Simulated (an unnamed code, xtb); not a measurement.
GFN2-xTB against PBE0-D3(BJ) for H6Si6 (SMILES [SiH]1=[SiH][SiH]=[SiH][SiH]=[SiH]1), multiplicity 1. Each level is taken at its own relaxed geometries (xtb for GFN2-xTB; the unnamed code for the rest; where no basis is named, def2-TZVP; DFT functionals carry a dispersion term only where D3 is named).

The structure compared is the lowest at PBE0-D3(BJ) among those that both levels reach and that pass the checks made (modes over 15 cm⁻¹, clear bonding, no singlet with degenerate open orbitals and, where defined, T1 under 0.022 for singlets or 0.03 for open shells and <S²> within 0.1 of the pure value). Its geometry at PBE0-D3(BJ):

```xyz
12

Si     2.1456    -0.4408    -0.1438
Si     0.6938    -2.0705     0.2235
Si    -1.4501    -1.6434    -0.1227
Si    -2.1456     0.4408     0.1438
Si    -0.6938     2.0705    -0.2235
Si     1.4501     1.6434     0.1227
H      3.5888    -0.7293     0.0589
H      1.1618    -3.4727     0.0745
H     -2.4273    -2.7413     0.0941
H     -3.5889     0.7293    -0.0589
H     -1.1619     3.4727    -0.0745
H      2.4273     2.7413    -0.0941
```
Charge 0, spin multiplicity 1.

```tsv
quantity	GFN2-xTB	PBE0-D3(BJ)	GFN2-xTB − PBE0-D3(BJ)
mean Si–H bond (Å)	1.480	1.486	-0.006
mean Si–Si bond (Å)	2.252	2.213	+0.039
highest mode (cm⁻¹)	2044	2235	-192
harmonic zero-point energy (kcal/mol)	30.32	33.68	-3.36
```

The ab initio and DFT runs are restricted. Only some starts were tried; other isomers or loose complexes may lie lower. Modes are matched by rank, not by symmetry. 

PBE0-D3(BJ) is itself an approximate functional, so these are differences between two approximations. Differences are taken before rounding.
Bonds are judged by distance (1.2 times the sum of covalent radii, 1.32 for bridging hydrogen, 1.5 where pieces are held stiffly; atoms across a flat four-ring of two O, N, S or halogen bridges, and doubly bridged s-block atoms, are not joined).
